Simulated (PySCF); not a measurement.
# Computed structure and properties of [Dy(CN)3]−

System: [Dy(CN)3]− (singlet in the valence; each metal's 4f electrons, 10 of them, lie in its core potential, out of spins and levels); start: template (D3h). Method: PySCF 2.14.0, RKS PBE0, Dy lcecp-0-SVP with ECP56, C def2-SVP, N def2-SVP; non-relativistic Hamiltonian with scalar-relativistic core potentials where named; density fitting; no spin-orbit coupling.

Input of the relaxation:

```python
mol = gto.M(atom='''
Dy     0.00000    -0.00000     0.00000
C      2.59114    -0.00001    -0.00000
N      3.76111    -0.00001    -0.00000
C     -1.29556     2.24400     0.00000
N     -1.88055     3.25722     0.00000
C     -1.29558    -2.24399    -0.00000
N     -1.88056    -3.25721    -0.00000''',
    basis={'Dy': 'lcecp-0-SVP', 'C': 'def2-SVP', 'N': 'def2-SVP'},
    ecp={'Dy': 'lcecp-0-SVP'},
    charge=-1, spin=0)
mf = dft.RKS(mol, xc='PBE0')
mf.grids.atom_grid = (50, 194)  # f atoms: unpruned, at least (60, 302)
mf = mf.density_fit()  # fitting sets: Dy AutoAux, C def2-universal-JKFIT, N def2-universal-JKFIT
mf.conv_tol = 1e-08; mf.max_cycle = 55
mf.kernel(dm0)  # dm0: converged density of the start geometry
# quasi-Newton relaxation in Cartesian coordinates to a largest gradient under 0.00045 Eh/bohr, steps kept in the point group
```

Run from Python with OMP_NUM_THREADS=2; the lines above give its settings. Where DIIS fails, smearing, a level shift and second-order steps follow.
It took 28 s on 2 threads of Arm Neoverse V1, with other jobs on the host, from the converged density of the start.

Course of the relaxation:

| step | energy above end (eV) | largest force component within the symmetry (eV/Å) |
| --- | --- | --- |
| 0 | 0.0002 | 0.099 |
| 1 | 0.0002 | 0.117 |
| 2 | 0.0000 | 0.015 |
| 3 | 0.0000 | 0.004 |

Relaxed geometry (D3h):

```xyz
7

Dy    0.0000    0.0000    0.0000
C     2.5889    0.0000    0.0000
N     3.7581    0.0000    0.0000
C    -1.2944    2.2420    0.0000
N    -1.8790    3.2546    0.0000
C    -1.2944   -2.2420    0.0000
N    -1.8790   -3.2546    0.0000
```

```csv
contact,Å
Dy1–C2 (CN),2.589
Dy1–C4 (CN),2.589
Dy1–C6 (CN),2.589
```

On the finer grid (75, 302):

The HOMO is not given (4f levels lie in the core) and the LUMO is not given (4f levels lie in the core). The dipole about the centre of mass is 0.00 D and the set of Mulliken populations of Dy1 outside the core potential is s 2.28, p 6.30, d 0.61, f 0.01. The D3(BJ) dispersion energy (not in the energies) is -0.145 eV.

```csv
atom,Mulliken (e),Löwdin (e),spin (e)
Dy1,0.79,0.42,0.00
C2,-0.33,-0.31,0.00
N3,-0.27,-0.16,0.00
C4,-0.33,-0.31,0.00
N5,-0.27,-0.16,0.00
C6,-0.33,-0.31,0.00
N7,-0.27,-0.16,0.00
```

The 4f levels lie in the core potential and are missing. Their spin isn't counted.

On the grid (50, 194), as all that follows. Harmonic modes: a minimum within the noise of the softest modes; lowest 40 cm⁻¹ (negative: unstable), highest 2261 cm⁻¹, zero-point energy 0.528 eV.

Taking off one CN (charge -1, singlet; the rest: singlet) in vacuum, both parts rigid, costs 3.68 eV; the small basis without counterpoise inflates it.

Rigid scan of CN along the line from its metal:

| distance to C2 (Å) | energy (eV) |
| --- | --- |
| 2.29 | 0.365 |
| 2.39 | 0.143 |
| 2.49 | 0.031 |
| 2.59 | 0.000 |
| 2.69 | 0.026 |
| 2.79 | 0.091 |
| 2.99 | 0.294 |
| 3.29 | 0.668 |
| 3.69 | 1.160 |
| 4.19 | 1.675 |

One start shape was tried, so this needn't be the lowest isomer.

An lcecp potential fixes the number of 4f electrons, so in runs with it no electron can move into or out of that shell; real Dy(II) is rare or takes another configuration.
